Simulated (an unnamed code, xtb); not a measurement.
# Two isomers of C7H9F

Structure I: `FCC1=CC=CCC1`, a singlet. Structure II: `CC1=CC=C[C@]1(C)F`, a singlet. Both are isolated molecules in the gas phase, relaxed with B3LYP/def2-SVP; the shapes shown needn't be the lowest conformers.

I (Å):

| atom | x (Å) | y (Å) | z (Å) |
| --- | --- | --- | --- |
| C | -3.5443 | -0.5226 | 0.6821 |
| C | -2.2005 | -0.2575 | 1.2838 |
| C | -1.9062 | 0.8949 | 1.9218 |
| C | -0.5816 | 1.1268 | 2.5034 |
| C | 0.2977 | 0.1159 | 2.6370 |
| C | -0.0762 | -1.2857 | 2.2200 |
| C | -1.1172 | -1.3001 | 1.0908 |
| F | -3.4182 | -0.8526 | -0.6637 |
| H | -4.0370 | -1.3807 | 1.1788 |
| H | -4.2039 | 0.3573 | 0.7701 |
| H | -2.6594 | 1.6850 | 2.0048 |
| H | -0.3318 | 2.1328 | 2.8520 |
| H | 1.2700 | 0.2839 | 3.1104 |
| H | 0.8171 | -1.8543 | 1.9150 |
| H | -0.4748 | -1.8150 | 3.1107 |
| H | -0.6258 | -1.0950 | 0.1198 |
| H | -1.5593 | -2.3046 | 0.9897 |

II (Å):

```xyz
17

C    -3.0091   -0.8858    0.3518
C    -2.0876   -0.0909    1.2124
C    -2.2762    1.1042    1.8078
C    -1.0289    1.5313    2.4826
C    -0.0728    0.6046    2.2938
C    -0.6646   -0.5656    1.5286
C    -0.6395   -1.8579    2.3452
F     0.0318   -0.8138    0.3398
H    -3.2357   -1.8730    0.7934
H    -3.9609   -0.3610    0.1839
H    -2.5388   -1.0826   -0.6275
H    -3.1969    1.6912    1.7852
H    -0.9221    2.4639    3.0403
H     0.9547    0.6178    2.6592
H    -1.1822   -1.7339    3.2940
H    -1.1040   -2.6764    1.7732
H     0.4017   -2.1395    2.5652
```

Quicker runs give these differences E(II) − E(I): GFN2-xTB +0.28 kcal/mol; HF/STO-3G +0.51 kcal/mol (at GFN2-xTB geometries); r2SCAN-D4/def2-SVP +0.45 kcal/mol (at GFN2-xTB geometries).

Task: Estimate E(II) − E(I) at the level CCSD(T)/def2-SVP + ΔMP2/def2-TZVPP.

Result: Too close to call at this level: CCSD(T)/def2-SVP + ΔMP2/def2-TZVPP gives E(II) − E(I) = −0.11 kcal/mol.

How the difference moves with the method:

```csv
level,geometry,E(II) − E(I) (kcal/mol),departure from the last row (kcal/mol),"job, with rough time for the two"
GFN2-xTB,GFN2-xTB,+0.28,+0.39,optimisation
HF/STO-3G,GFN2-xTB,+0.51,+0.62,"single point, 0.44 s"
r2SCAN-D4/def2-SVP,GFN2-xTB,+0.45,+0.56,"single point, 4.3 s"
B3LYP/def2-SVP,B3LYP/def2-SVP,+1.75,+1.86,"optimisation, 44 s"
HF/def2-SVP,B3LYP/def2-SVP,+2.63,+2.74,part of the CCSD(T) run
MP2/def2-SVP,B3LYP/def2-SVP,−0.20,−0.09,part of the CCSD(T) run
CCSD(T)/def2-SVP,B3LYP/def2-SVP,+0.28,+0.39,single point
CCSD(T)/def2-SVP + ΔMP2/def2-TZVPP,B3LYP/def2-SVP,−0.11,,"single point, 2.3 min"
```

As drawn, both hold the same kinds of bond in the same numbers. Structure I has 0 methyl groups, II 2. Structure I has a 6-membered ring, II a 5-membered ring.

The largest departure from CCSD(T)/def2-SVP + ΔMP2/def2-TZVPP is that of HF/def2-SVP, 2.74 kcal/mol. The last row adds to CCSD(T) the change of the MP2 difference between the two basis sets, here −0.39 kcal/mol.

With thermal terms from frequencies at re-optimised GFN2-xTB minima (ideal gas, soft modes damped towards free rotors, one conformer each, 298.15 K, 1 atm): the zero-point term adds −1.08 kcal/mol; ΔH is −0.81 and ΔG −1.15 kcal/mol.

The correlated steps freeze 8 core orbitals. Mirror images aren't counted in ΔG. Codes used: unnamed code, xtb 6.7.1; the last row on 4 threads of Arm Neoverse V1 on a shared host.

Wall-clock times with 17 atoms in the input: unnamed code (10 runs), 0.22 to 55 s each. They ran on 4 threads of Arm Neoverse V1. Each time covers all that its run computed. The machines were shared, so the times are rough. The unnamed code was a development build.
